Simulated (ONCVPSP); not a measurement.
cobalt: ONCV pseudisation with LDA (Perdew-Wang 92), scalar-relativistic reference atom.

| Property | Result |
| --- | --- |
| Element | cobalt |
| Generator | ONCVPSP 4.0.1 |
| Type | optimised norm-conserving Vanderbilt (ONCV) |
| Functional | LDA (Perdew-Wang 92) |
| Relativity | scalar-relativistic |
| Frozen core | [Ne] |
| Valence charge | 17 |
| Reference configuration | 3s2 3p6 3d7 4s1 4p1 |
| Partial waves | 3s+4s: rc 1.15 bohr, ncon 5, nbas 10, qcut 9.6 1/bohr, 3 projectors, debl 0.4 Ha; 3p+4p: rc 1.55 bohr, ncon 4, nbas 8, qcut 8 1/bohr, 2 projectors; 3d: rc 1.35 bohr, ncon 3, nbas 8, qcut 13.3 1/bohr, 2 projectors, debl 0.4 Ha |
| Local potential | polynomial inside 0.75 bohr (lpopt 2, dvloc0 1 Ha) |
| Core correction | Teter function, fcfact 3.75, rcfact 1.15 |

All-electron outer shells of the reference configuration (LDA (PZ), scalar-relativistic, ld1.x):

| shell | level (eV) | outermost node (bohr) | outermost maximum (bohr) |
| --- | --- | --- | --- |
| 2s | -898.85 | 0.08 | 0.21 |
| 2p | -771.21 | – | 0.17 |
| 3s | -103.71 | 0.31 | 0.67 |
| 3p | -67.36 | 0.28 | 0.68 |
| 3d | -10.25 | – | 0.66 |
| 4s | -6.84 | 0.96 | 2.26 |
| 4p | -2.26 | 1.05 | 3.05 |

Q: Does the generator finish with these settings?

A: Yes, a potential is produced and its reference levels are reproduced.

Q: Estimate the cutoffs (Ha) at which the residual kinetic energy of the hardest occupied pseudo-wave falls to 1 and 0.1 mHa per electron.

A: 61 Ha and 69 Ha.

Q: What does a ghost test show?

A: Ghosts flagged at negative energy: s at -1522.5 eV; GHOST(+) flags only above 600 eV. A true bound ghost makes a file unfit for plane-wave use.

Q: Which valence shell sets the plane-wave cutoff?

A: 3d: 61 Ha for 1 mHa per electron, against 39 Ha for 3s.

Its largest configuration-test error is +1.0 meV (3s2 3p6 3d7 4s0 4p0). 1 of 4 tests not solved or not reliable.

Timing: the ONCVPSP run behind this took 4 s of wall time on one thread (processor not recorded).
